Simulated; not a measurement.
Isoelectronic series with 10 electrons, each ion in its NIST ground configuration. Calculated with a radial shooting solver on a logarithmic mesh with Libxc functionals: Dirac Kohn-Sham, PBE, spin-unpolarised, spherical densities, point nucleus. Total energies (hartree) and orbital eigenvalues (hartree):

ion    configuration  E (hartree)      2p3/2      2p1/2      2s1/2      1s1/2
Pr49+           [Ne]   -6742.4976  -340.4976  -358.9810  -370.5006  -1667.726
Ho57+           [Ne]   -8895.9466  -454.6087  -487.3655  -501.1856  -2208.850
Re65+           [Ne]  -11413.3887  -585.7601  -640.6672  -657.1013  -2844.734
Bi73+           [Ne]  -14337.5517  -734.2756  -822.5985  -842.0731  -3587.667
Pa81+           [Ne]  -17728.2405  -900.5244  -1038.408  -1061.521  -4454.886
Es89+           [Ne]  -21672.8663  -1084.918  -1295.833  -1323.461  -5471.621
Bh97+           [Ne]  -26307.6551  -1287.900  -1607.020  -1640.533  -6677.202

Cost: 7 timed runs behind this took 0.04 s of wall time each, on one thread (processor not recorded).
